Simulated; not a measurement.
Born–Oppenheimer molecular dynamics of BBrF2H2 (6 atoms, charge 0, multiplicity 1). It starts at the highest image of a converged band. Of that band: Neighbouring images differ by up to 1.5 eV, so the band resolves the path poorly. A vibrational analysis at the climbing image gives one clearly imaginary mode, 1343i cm⁻¹: a first-order saddle point.

The calculation used RHF/def2-SVP.

```json
{
  "ensemble": "NVE (velocity Verlet)",
  "time step": "0.5 fs",
  "steps asked": "200",
  "starting velocities drawn for": "100 K",
  "seed": "8990"
}
```

Frames 2.5 fs apart, positions in Å, forces in eV/Å.

Velocities at 50 fs (Å/ps):

```
B -1.80 -2.11 20.89
H 0.91 58.28 62.16
F 14.24 -5.26 -2.51
F -14.78 -4.02 -4.13
Br 0.34 0.48 -2.62
H 1.81 101.08 46.40
```

```xyz
6
Properties=species:S:1:pos:R:3:forces:R:3 time_fs=50 energy_less_start_eV=-1.733 T=3452
B 0.048 -0.740 -0.258 -1.72 2.20 1.75
H 0.089 2.420 2.849 -0.01 0.03 0.07
F 1.133 -0.051 -0.305 0.49 0.56 -1.18
F -1.135 -0.140 -0.317 1.08 -0.17 -1.12
Br 0.074 -2.328 0.645 0.15 -2.59 0.55
H 0.040 2.729 3.530 0.01 -0.03 -0.07
6
Properties=species:S:1:pos:R:3:forces:R:3 time_fs=52.5 energy_less_start_eV=-1.759 T=3501
B 0.040 -0.737 -0.202 -1.11 3.60 0.46
H 0.090 2.568 3.010 -0.02 0.17 0.25
F 1.168 -0.064 -0.313 -1.18 -0.10 -0.79
F -1.169 -0.151 -0.329 2.16 -0.41 -0.68
Br 0.075 -2.328 0.639 0.13 -3.09 1.01
H 0.044 2.979 3.641 0.02 -0.17 -0.25
6
Properties=species:S:1:pos:R:3:forces:R:3 time_fs=55 energy_less_start_eV=-1.740 T=3464
B 0.025 -0.715 -0.143 -0.29 3.79 -0.68
H 0.091 2.725 3.182 0.00 0.02 0.02
F 1.200 -0.077 -0.324 -2.46 -0.39 -0.30
F -1.197 -0.162 -0.343 2.65 -0.29 -0.23
Br 0.076 -2.330 0.633 0.10 -3.11 1.22
H 0.050 3.221 3.740 0.00 -0.02 -0.02
6
Properties=species:S:1:pos:R:3:forces:R:3 time_fs=57.5 energy_less_start_eV=-1.709 T=3404
B 0.008 -0.673 -0.088 0.51 2.65 -1.44
H 0.092 2.884 3.358 0.00 0.09 0.07
F 1.224 -0.091 -0.335 -3.27 -0.26 0.16
F -1.217 -0.175 -0.357 2.70 0.12 0.13
Br 0.077 -2.335 0.629 0.05 -2.51 1.16
H 0.056 3.460 3.836 0.00 -0.09 -0.07
6
Properties=species:S:1:pos:R:3:forces:R:3 time_fs=60 energy_less_start_eV=-1.634 T=3259
B -0.006 -0.616 -0.041 1.19 0.67 -1.84
H 0.093 3.049 3.538 -0.01 0.25 0.15
F 1.238 -0.105 -0.346 -3.63 0.16 0.50
F -1.228 -0.187 -0.372 2.46 0.68 0.35
Br 0.078 -2.341 0.625 -0.02 -1.51 0.98
H 0.062 3.694 3.928 0.01 -0.25 -0.15
6
Properties=species:S:1:pos:R:3:forces:R:3 time_fs=62.5 energy_less_start_eV=-1.491 T=2984
B -0.013 -0.556 -0.004 1.52 -1.41 -2.02
H 0.093 3.226 3.725 0.00 0.00 0.00
F 1.241 -0.120 -0.356 -3.57 0.73 0.70
F -1.231 -0.197 -0.385 2.14 1.22 0.47
Br 0.079 -2.349 0.622 -0.10 -0.54 0.85
H 0.069 3.916 4.011 0.00 0.00 0.00
6
Properties=species:S:1:pos:R:3:forces:R:3 time_fs=65 energy_less_start_eV=-1.324 T=2661
B -0.012 -0.503 0.021 1.30 -3.08 -2.06
H 0.093 3.406 3.914 0.00 0.14 0.04
F 1.232 -0.132 -0.363 -3.06 1.32 0.70
F -1.228 -0.203 -0.397 1.91 1.60 0.55
Br 0.080 -2.357 0.620 -0.15 0.16 0.81
H 0.076 4.134 4.094 0.00 -0.14 -0.04
6
Properties=species:S:1:pos:R:3:forces:R:3 time_fs=67.5 energy_less_start_eV=-1.209 T=2439
B -0.004 -0.467 0.036 0.46 -4.20 -1.95
H 0.093 3.594 4.105 0.00 0.27 0.03
F 1.214 -0.139 -0.368 -2.06 1.85 0.51
F -1.218 -0.204 -0.407 1.77 1.80 0.61
Br 0.081 -2.364 0.618 -0.17 0.55 0.82
H 0.083 4.345 4.175 0.00 -0.27 -0.03
6
Properties=species:S:1:pos:R:3:forces:R:3 time_fs=70 energy_less_start_eV=-1.198 T=2418
B 0.006 -0.455 0.039 -0.74 -4.79 -1.62
H 0.093 3.796 4.298 0.00 -0.01 0.00
F 1.189 -0.141 -0.371 -0.65 2.27 0.15
F -1.203 -0.200 -0.415 1.56 1.83 0.65
Br 0.082 -2.372 0.617 -0.18 0.69 0.83
H 0.090 4.542 4.254 0.00 0.01 0.00
6
Properties=species:S:1:pos:R:3:forces:R:3 time_fs=72.5 energy_less_start_eV=-1.313 T=2641
B 0.012 -0.469 0.034 -1.67 -4.86 -1.20
H 0.092 4.001 4.491 0.00 0.18 -0.04
F 1.162 -0.136 -0.374 0.74 2.51 -0.21
F -1.183 -0.189 -0.422 1.10 1.71 0.61
Br 0.082 -2.378 0.616 -0.17 0.64 0.80
H 0.097 4.736 4.332 0.00 -0.18 0.04
6
Properties=species:S:1:pos:R:3:forces:R:3 time_fs=75 energy_less_start_eV=-1.559 T=3116
B 0.009 -0.509 0.022 -1.52 -4.23 -0.99
H 0.092 4.215 4.681 0.00 0.24 -0.09
F 1.137 -0.123 -0.378 1.35 2.36 -0.26
F -1.159 -0.173 -0.426 0.35 1.49 0.48
Br 0.083 -2.385 0.616 -0.17 0.39 0.77
H 0.104 4.920 4.413 0.00 -0.24 0.09
6
Properties=species:S:1:pos:R:3:forces:R:3 time_fs=77.5 energy_less_start_eV=-1.851 T=3680
B -0.001 -0.573 0.004 -0.26 -2.61 -1.21
H 0.092 4.442 4.868 0.00 -0.01 0.01
F 1.117 -0.102 -0.382 0.89 1.62 0.08
F -1.134 -0.153 -0.429 -0.47 1.13 0.35
Br 0.083 -2.391 0.617 -0.16 -0.15 0.77
H 0.111 5.091 4.499 0.00 0.01 -0.01
```

Of the whole run (100 fs, mean temperature of the second half 3169 K): The conserved energy stayed within 0.13 meV per atom of its start (net change 0.013 meV per atom), so the integration is sound. The kinetic energy rose, since the run started high on the potential surface and went downhill. It ends in pieces (BBrF2 + H2), so much of that is their flight and rotation, not heat. A run of 0.1 ps of so small a system gives no equilibrium averages. The orbitals stay closed-shell, which can raise the energy where a bond breaks towards radicals; this wasn't checked here.

The run took 5.6 min on 1 thread of Arm Neoverse V1, on a shared host, peak memory 0.18 GiB.
